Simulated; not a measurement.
Input:

Input:
```yaml
crystal:
  periodic: [false, false, false]
  atoms:
    - {symbol: Si, position_ang: [1.22940788, 0.00116688, -0.03142096]}
    - {symbol: Si, position_ang: [-1.22940788, -0.00116688, 0.03142096]}
    - {symbol: O, position_ang: [-0.00184538, 1.17239646, -0.02866502]}
    - {symbol: O, position_ang: [0.00184538, -1.17239646, 0.02866502]}
basis:
  gaussian:
    orbitals: def2-TZVPD
hamiltonian:
  xc: {name: B2PLYP}
total_charge: -1
magnetization: {spin_polarized: true, initial_magnetization: 1}
correlation: {electrons: outside_noble_gas}
```

Problem. What final total energy does it print?

Solution. -729.31437 Eh (B2PLYP/def2-TZVPD). The basis has 166 functions.

This state (charge -1, doublet) is run at the relaxed geometry of the species with charge 0 and multiplicity 1.
